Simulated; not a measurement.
Born–Oppenheimer molecular dynamics of AlH6NO3 (11 atoms, charge 0, multiplicity 1). It starts at the highest image of a converged band, a first-order saddle point between two minima.

Computed with RKS B3LYP-D4/def2-SVP.

```
ensemble                      : NVE (velocity Verlet)
time step                     : 0.5 fs
steps asked                   : 200
starting velocities drawn for : 300 K
seed                          : 5301
```

Frames 5 fs apart, positions in Å, forces in eV/Å.

Velocities at 25.0 fs (Å/ps):

```
Al 4.31 -5.96 -3.95
O -0.09 -3.71 2.56
O -0.76 -1.61 0.85
O -1.88 2.81 0.26
H 4.63 51.85 -31.10
N -4.68 10.22 0.70
H 13.32 -23.92 3.65
H -1.10 14.16 14.10
H 2.62 -19.21 19.40
H -11.65 5.03 32.25
H -14.88 29.42 -0.51
```

```xyz
11
Properties=species:S:1:pos:R:3:forces:R:3 time_fs=25.0 energy_less_start_eV=-0.281 T=542
Al -0.051 -0.430 0.318 1.93 0.14 -1.82
O 0.996 -0.102 -1.150 -0.05 0.07 0.67
O 0.793 -1.000 1.686 -0.36 0.15 0.41
O -1.395 -1.306 -0.192 -1.04 -0.15 -0.10
H 0.183 1.472 -0.969 -1.23 -0.61 1.35
N -0.403 1.502 -0.043 1.61 2.13 -0.02
H 1.048 -0.705 -1.885 0.12 -0.50 -0.29
H 1.471 -0.544 2.179 0.24 0.07 0.10
H -1.627 -2.175 0.126 -0.12 -0.21 0.16
H -1.362 1.792 -0.200 -0.39 0.03 -0.25
H 0.056 2.303 0.474 -0.71 -1.13 -0.20
11
Properties=species:S:1:pos:R:3:forces:R:3 time_fs=30.0 energy_less_start_eV=-0.432 T=671
Al -0.021 -0.458 0.290 1.50 0.54 -1.51
O 0.996 -0.125 -1.139 0.07 -0.37 -0.03
O 0.791 -1.004 1.696 -0.50 0.14 0.23
O -1.414 -1.302 -0.188 -0.67 0.19 -0.03
H 0.035 1.642 -0.932 0.26 -0.39 -1.32
N -0.416 1.569 -0.043 -2.09 -0.19 1.45
H 1.119 -0.805 -1.812 0.06 0.06 0.23
H 1.426 -0.511 2.209 0.27 0.10 0.12
H -1.594 -2.157 0.188 -0.24 -0.43 0.24
H -1.429 1.801 -0.084 0.55 -0.43 -0.49
H -0.065 2.341 0.477 0.79 0.77 1.12
11
Properties=species:S:1:pos:R:3:forces:R:3 time_fs=35.0 energy_less_start_eV=-0.426 T=668
Al 0.021 -0.482 0.250 0.00 0.44 -0.16
O 0.997 -0.151 -1.128 0.74 -0.60 -1.12
O 0.783 -1.005 1.712 0.12 0.75 0.47
O -1.445 -1.299 -0.183 -0.19 -1.12 0.98
H -0.118 1.721 -1.051 -0.12 -0.06 2.23
N -0.447 1.643 -0.021 0.69 0.02 -0.64
H 1.212 -0.911 -1.699 -0.02 0.51 0.32
H 1.410 -0.476 2.241 -0.47 -0.48 -0.52
H -1.595 -2.164 0.282 0.07 1.27 -0.62
H -1.452 1.740 -0.062 -0.62 0.10 0.12
H -0.090 2.403 0.613 -0.21 -0.84 -1.06
11
Properties=species:S:1:pos:R:3:forces:R:3 time_fs=40.0 energy_less_start_eV=-0.305 T=564
Al 0.064 -0.502 0.208 -1.70 -0.03 1.46
O 1.009 -0.182 -1.130 0.99 0.71 -1.15
O 0.771 -0.999 1.729 -1.21 -0.18 -1.08
O -1.475 -1.301 -0.170 1.23 2.06 -0.55
H -0.212 1.799 -0.928 1.19 0.43 -2.15
N -0.484 1.708 0.002 -2.17 -2.80 1.54
H 1.315 -0.964 -1.570 0.44 -0.56 -0.63
H 1.377 -0.479 2.229 0.78 0.56 0.53
H -1.620 -2.074 0.330 -0.49 -1.51 1.02
H -1.520 1.692 -0.019 0.60 0.31 0.40
H -0.108 2.387 0.618 0.33 1.02 0.60
11
Properties=species:S:1:pos:R:3:forces:R:3 time_fs=45.0 energy_less_start_eV=-0.211 T=484
Al 0.092 -0.521 0.179 -2.33 -0.08 1.91
O 1.038 -0.211 -1.153 1.83 -0.76 -1.92
O 0.750 -0.989 1.738 0.22 0.87 -0.13
O -1.492 -1.289 -0.154 0.81 -0.64 1.28
H -0.149 1.940 -0.970 -1.31 -0.59 2.24
N -0.537 1.739 0.036 2.47 -0.25 -1.37
H 1.472 -1.023 -1.507 -0.36 1.03 0.15
H 1.403 -0.455 2.235 -0.56 -0.53 -0.57
H -1.700 -2.063 0.445 0.29 1.35 -0.94
H -1.545 1.713 0.100 -0.41 0.35 -0.26
H -0.118 2.472 0.650 -0.65 -0.75 -0.40
11
Properties=species:S:1:pos:R:3:forces:R:3 time_fs=50.0 energy_less_start_eV=-0.332 T=587
Al 0.100 -0.542 0.165 -1.57 0.22 0.70
O 1.088 -0.243 -1.199 -0.17 0.72 0.11
O 0.725 -0.971 1.739 -0.58 0.11 -0.77
O -1.493 -1.275 -0.128 1.39 1.30 -0.53
H -0.257 2.002 -0.810 0.63 0.60 -3.25
N -0.568 1.755 0.065 -1.20 -2.04 2.99
H 1.619 -0.978 -1.471 0.57 -0.63 -0.45
H 1.401 -0.473 2.189 0.41 0.20 0.18
H -1.772 -1.931 0.491 -0.33 -0.68 0.72
H -1.593 1.804 0.160 0.41 -0.14 -0.49
H -0.216 2.477 0.668 0.45 0.32 0.80
11
Properties=species:S:1:pos:R:3:forces:R:3 time_fs=55.0 energy_less_start_eV=-0.302 T=561
Al 0.095 -0.560 0.158 -0.15 0.76 -0.64
O 1.143 -0.272 -1.248 -0.18 -0.50 0.79
O 0.695 -0.949 1.732 0.07 0.31 -0.15
O -1.478 -1.250 -0.103 0.11 -0.11 0.25
H -0.368 2.088 -0.915 -0.12 -0.81 2.63
N -0.599 1.749 0.114 0.37 0.62 -2.23
H 1.800 -0.953 -1.489 -0.55 0.46 0.19
H 1.431 -0.486 2.144 0.02 -0.09 -0.05
H -1.857 -1.831 0.578 0.27 0.38 -0.37
H -1.620 1.875 0.128 0.08 -0.45 0.19
H -0.258 2.477 0.777 0.08 -0.58 -0.61
11
Properties=species:S:1:pos:R:3:forces:R:3 time_fs=60.0 energy_less_start_eV=-0.195 T=470
Al 0.088 -0.571 0.145 1.23 1.24 -1.32
O 1.190 -0.304 -1.283 -1.25 -0.03 1.54
O 0.666 -0.922 1.722 0.79 0.50 0.38
O -1.459 -1.224 -0.078 -1.04 -0.56 0.16
H -0.437 2.077 -0.732 1.43 1.18 -3.33
N -0.629 1.743 0.143 -1.03 -2.18 2.28
H 1.929 -0.887 -1.489 -0.19 -0.05 0.15
H 1.474 -0.520 2.088 -0.49 -0.33 -0.24
H -1.923 -1.686 0.645 0.45 0.38 -0.58
H -1.647 1.844 0.143 -0.13 -0.39 0.60
H -0.257 2.397 0.817 0.21 0.25 0.36
11
Properties=species:S:1:pos:R:3:forces:R:3 time_fs=65.0 energy_less_start_eV=-0.140 T=422
Al 0.091 -0.572 0.122 1.70 1.46 -1.17
O 1.219 -0.336 -1.296 -1.81 0.27 1.64
O 0.643 -0.891 1.716 -0.42 -0.07 -0.20
O -1.451 -1.201 -0.057 -0.36 0.14 -1.71
H -0.329 2.145 -0.786 -1.22 -1.13 2.31
N -0.663 1.716 0.178 1.35 0.25 -2.08
H 2.012 -0.839 -1.458 0.22 -0.34 0.08
H 1.484 -0.586 2.019 0.87 0.23 0.38
H -1.940 -1.525 0.670 -0.74 -0.58 1.15
H -1.697 1.729 0.271 0.79 0.12 -0.27
H -0.234 2.330 0.887 -0.37 -0.35 -0.13
11
Properties=species:S:1:pos:R:3:forces:R:3 time_fs=70.0 energy_less_start_eV=-0.185 T=462
Al 0.109 -0.559 0.088 0.86 1.09 -0.28
O 1.225 -0.366 -1.286 -0.21 -0.34 0.91
O 0.624 -0.857 1.710 1.48 0.44 0.28
O -1.456 -1.182 -0.049 -1.83 -0.65 0.70
H -0.384 2.084 -0.615 0.56 1.63 -3.34
N -0.678 1.682 0.196 0.81 -2.58 3.23
H 2.084 -0.826 -1.392 -0.96 0.35 0.22
H 1.548 -0.654 1.981 -0.99 -0.26 -0.22
H -1.990 -1.400 0.764 1.06 0.31 -1.38
H -1.665 1.634 0.350 -0.89 0.01 -0.37
H -0.268 2.207 0.962 0.11 0.00 0.24
11
Properties=species:S:1:pos:R:3:forces:R:3 time_fs=75.0 energy_less_start_eV=-0.283 T=546
Al 0.134 -0.537 0.052 -1.19 0.61 1.17
O 1.220 -0.398 -1.262 -1.11 0.61 0.04
O 0.617 -0.818 1.704 -0.25 0.19 -0.57
O -1.479 -1.168 -0.044 0.87 0.25 -2.02
H -0.468 2.157 -0.703 -0.44 -0.99 2.51
N -0.675 1.622 0.234 -0.40 -0.09 -2.17
H 2.067 -0.804 -1.298 1.00 -0.55 -0.11
H 1.533 -0.750 1.940 0.74 0.03 0.34
H -1.946 -1.269 0.758 -0.71 -0.31 1.40
H -1.726 1.545 0.339 1.50 0.04 -0.20
H -0.293 2.084 1.065 -0.02 0.21 -0.38
11
Properties=species:S:1:pos:R:3:forces:R:3 time_fs=80.0 energy_less_start_eV=-0.304 T=563
Al 0.148 -0.510 0.027 -2.69 0.18 2.53
O 1.211 -0.425 -1.238 1.87 -0.21 -1.29
O 0.615 -0.777 1.693 0.92 0.18 -0.26
O -1.498 -1.153 -0.054 0.08 0.24 0.37
H -0.594 2.160 -0.499 0.86 1.74 -2.05
N -0.668 1.551 0.253 1.42 -1.77 1.14
H 2.101 -0.825 -1.217 -0.77 0.32 -0.16
H 1.553 -0.843 1.940 -0.52 0.05 -0.04
H -1.924 -1.181 0.834 0.54 -0.14 -0.94
H -1.647 1.441 0.310 -1.70 -0.67 0.61
H -0.319 1.999 1.098 -0.03 0.09 0.09
```

Of the whole run (100 fs, mean temperature of the second half 562 K): The conserved energy stayed within 0.32 meV per atom of its start (net change 0.11 meV per atom), so the integration is sound. The kinetic energy rose, since the run started high on the potential surface and went downhill. A run of 0.1 ps of so small a system gives no equilibrium averages. The orbitals stay closed-shell, which can raise the energy where a bond breaks towards radicals; this wasn't checked here.

The run took 7.2 min on 2 threads of Arm Neoverse V2, with other jobs on the host, peak memory 0.21 GiB.
